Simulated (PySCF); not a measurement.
Mean harmonic wavenumber (cm⁻¹) of eight silicon and germanium compounds: PBE-D3(BJ) beside TPSSh-D3(BJ), computed with PySCF for isolated molecules in the bases named; differences from unrounded values. The eight are the first of their class met in an unordered collection, after screening for sound electronic states; none was chosen by its value. Each level has its own optimised geometry.

| molecule | basis | TPSSh-D3(BJ) | PBE-D3(BJ) | difference |
|---|---|---|---|---|
| C3H7NSi, SMILES [SiH3]N1C=CC1 | def2-SVP | 1319 | 1276 | -43 |
| CH₈Ge₂, SMILES [GeH3][CH2][GeH3] | def2-SVP | 1192 | 1155 | -38 |
| CH7NOSi3, SMILES O[Si@H]1N=C([SiH3])[SiH2]1 | def2-SVP | 999 | 960 | -39 |
| H₇NO₂Si₂, SMILES N[Si](O)(O)[SiH3] | def2-SVP | 1166 | 1133 | -33 |
| C3H6N2Si, SMILES C(=N\[SiH3])/CC#N | def2-SVP | 1207 | 1167 | -40 |
| C2H4FNSi, SMILES F[C@@H]1N=C[SiH2]1 | def2-SVP | 1187 | 1145 | -42 |
| C2H10O2Si2, SMILES CO[Si@@](C)(O)[SiH3] | def2-SVP | 1235 | 1196 | -38 |
| C4H12Si2, SMILES C1CC[SiH2][SiH2]C1 | def2-SVP | 1339 | 1300 | -39 |

PBE-D3(BJ) lies below TPSSh-D3(BJ) in 8 and above it in 0 of the eight; the mean signed difference is -39 and the largest -43 cm⁻¹.
